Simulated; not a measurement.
Reactions of C2H6AlFO (`CC[O][AlH][F]`).

Isolated molecules relaxed with PBE0-D4/def2-TZVP; ΔE leaves out vibrations. CCSD(T)/CBS adds triple-zeta CCSD(T) − MP2 to the extrapolated MP2 energy (def2 sets, frozen cores). This one scheme is used for every species. Functionals use def2-TZVPP. def2 core potentials past Kr. For I outer-core shells are correlated without core-valence functions, which leaves a few kJ/mol of doubt a bond. One conformer a species, not always the lowest.

| reaction | PBE0-D4 (eV) | ωB97X-V (eV) | PBE-D4 (eV) | HF/CBS(def2) (eV) | CCSD(T)/CBS(def2) (eV) |
| --- | --- | --- | --- | --- | --- |
| `CC[O][AlH][F]` + `CC1C=N1` → `CC1(C)C=N1` + `C[O][AlH][F]` | -0.05 | -0.05 | -0.06 | 0.00 | -0.06 |
| `CC[O][AlH][F]` → `C[CH2][Al]([OH])[F]` | -0.84 | -0.77 | -0.84 | -0.62 | -0.85 |
| `CC[O][AlH][F]` + H₂ → `CC[O][AlH2]` + H–F | 1.66 | 1.73 | 1.68 | 1.73 | 1.75 |
| `CC[O][AlH][F]` + `N=C=O` → `O=C=[N][AlH][F]` + `CCO` | -0.12 | -0.11 | -0.07 | -0.22 | -0.11 |
| `CC[O][AlH][F]` + H₂ → `C[O][AlH][F]` + CH₄ | -0.62 | -0.62 | -0.60 | -0.78 | -0.60 |
| `CC[O][AlH][F]` + HI → `CC[O][AlH][I]` + H–F | 0.17 | 0.30 | 0.21 | 0.38 | 0.22 |

Largest T1 diagnostic: 0.018, for `N=C=O`.

Wall times of runs on species here (2 to 12 atoms): PBE-D4/def2-TZVPP single point (14 runs), 0.1 to 3.7 s each; PBE0-D4/def2-TZVP vibrational analysis (12 runs), 0.15 s to 3.3 min each. They ran on 2 to 4 threads of various AMD EPYC, Arm Neoverse and Intel Xeon processors (where recorded). Some hosts were shared with other jobs. The program was a development build.
